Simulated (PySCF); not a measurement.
C4H11NSi.
Numbering: `[NH2:1][SiH2:2][CH:3]1[CH2:4][CH2:5][CH2:6]1` (hydrogens: H7, H8 on N1; H9, H10 on Si2; H11 on C3; H12, H13 on C4; H14, H15 on C5; H16, H17 on C6)

The same species was optimised twice, with GFN2-xTB and with PBE0-D3(BJ)/def2-SVP (PySCF), and the same property calculations (PySCF, gas phase) were run on both structures.

```
      coordinate  GFN2-xTB  PBE0-D3(BJ)/def2-SVP  change
      Si2–C3 (Å)     1.895                 1.880  -0.015
      N1–Si2 (Å)     1.723                 1.736  +0.013
       C3–C4 (Å)     1.539                 1.552  +0.013
       C3–C6 (Å)     1.540                 1.549  +0.009
       C4–C5 (Å)     1.533                 1.541  +0.008
       C5–C6 (Å)     1.533                 1.541  +0.008
   N1–Si2–C3 (°)     105.9                 109.7    +3.8
    C3–C4–C5 (°)      89.3                  88.7    -0.6
    C4–C3–C6 (°)      89.1                  88.5    -0.6
    C3–C6–C5 (°)      89.2                  88.8    -0.4
    C4–C5–C6 (°)      89.5                  89.2    -0.3
   Si2–C3–C4 (°)     113.8                 113.4    -0.4
   Si2–C3–C6 (°)     114.5                 114.4    -0.1
N1–Si2–C3–C4 (°)      -162                  -163      -1
```

Rotational constants: A = 5866, B = 1791, C = 1579 MHz (GFN2-xTB) against A = 5844, B = 1762, C = 1573 MHz (PBE0-D3(BJ)/def2-SVP). Point groups within 0.08 Å: C1 and C1. Atoms that the bonding makes alike are paired by their places after alignment.

On the GFN2-xTB structure: lowest singlet, TDDFT (eV) 6.57 [wB97X-D/def2-SVPD]; lowest triplet, Tamm–Dancoff (eV) 6.31 [wB97X-D/def2-SVPD]; isotropic polarisability (au) 78.4 [wB97X-D/def2-SVPD]; HOMO (eV) -9.20 [wB97X-D/def2-SVPD]; LUMO (eV) 2.08 [wB97X-D/def2-SVPD]; dipole (D) 1.00 [wB97X-D/def2-SVPD]; HOMO (eV) -7.20 [PBE0/pcSseg-1]; LUMO (eV) 0.89 [PBE0/pcSseg-1]; dipole (D) 1.10 [PBE0/pcSseg-1]; GIAO shielding of N1 (ppm) 262.9 [PBE0/pcSseg-1]; GIAO shielding of Si2 (ppm) 379.6 [PBE0/pcSseg-1]; GIAO shielding of C3 (ppm) 169.3 [PBE0/pcSseg-1]; GIAO shielding of C4/C6 (mean) (ppm) 164.5 [PBE0/pcSseg-1]; GIAO shielding of C5 (ppm) 165.9 [PBE0/pcSseg-1].

Q: What do these properties become on the PBE0-D3(BJ)/def2-SVP structure?

A: 
```
                                    property              level  on GFN2-xTB  on PBE0-D3(BJ)/def2-SVP  change
                  lowest singlet, TDDFT (eV)  wB97X-D/def2-SVPD         6.57                     6.53   -0.04
           lowest triplet, Tamm–Dancoff (eV)  wB97X-D/def2-SVPD         6.31                     6.27   -0.04
               isotropic polarisability (au)  wB97X-D/def2-SVPD         78.4                     80.3    +1.9
                                   HOMO (eV)  wB97X-D/def2-SVPD        -9.20                    -9.14   +0.06
                                   LUMO (eV)  wB97X-D/def2-SVPD         2.08                     2.06   -0.02
                                  dipole (D)  wB97X-D/def2-SVPD         1.00                     0.96   -0.04
energy, GFN2-xTB geometry as zero (kcal/mol)  wB97X-D/def2-SVPD          0.0                     -2.0    -2.0
                                   HOMO (eV)      PBE0/pcSseg-1        -7.20                    -7.16   +0.04
                                   LUMO (eV)      PBE0/pcSseg-1         0.89                     0.94   +0.05
                                  dipole (D)      PBE0/pcSseg-1         1.10                     1.07   -0.03
energy, GFN2-xTB geometry as zero (kcal/mol)      PBE0/pcSseg-1          0.0                     -1.8    -1.8
                  GIAO shielding of N1 (ppm)      PBE0/pcSseg-1        262.9                    258.8    -4.1
                 GIAO shielding of Si2 (ppm)      PBE0/pcSseg-1        379.6                    379.1    -0.5
                  GIAO shielding of C3 (ppm)      PBE0/pcSseg-1        169.3                    165.5    -3.8
        GIAO shielding of C4/C6 (mean) (ppm)      PBE0/pcSseg-1        164.5                    161.0    -3.5
                  GIAO shielding of C5 (ppm)      PBE0/pcSseg-1        165.9                    161.9    -4.0
```

The heavy atoms differ by 0.048 Å rms after alignment. Among bonds between heavy atoms Si2–C3 changes most (-0.015 Å). Changes are differences of the printed values. Neither structure is proved a minimum here.

Conformer computed: `[NH2:1][SiH2:2][CH:3]1[CH2:4][CH2:5][CH2:6]1`: N1–Si2–C3–C4 -163°, H–N1–Si2–C3 161°, H–N1–Si2–C3 -60°.

wB97X-D is run here without its empirical dispersion term; that term would change no orbital, density or response property at a fixed geometry.

Wall time of the runs with 17 atoms in the input: PBE0/pcSseg-1 NMR shielding (2 runs), 16 to 20 s each; PBE0-D3(BJ)/def2-SVP geometry optimisation, 80 s; TDDFT wB97X-D/def2-SVPD (2 runs), 34 s to 2.5 min each. They ran on one thread (processor not recorded). The times give a sense of scale, and aren't a controlled comparison.
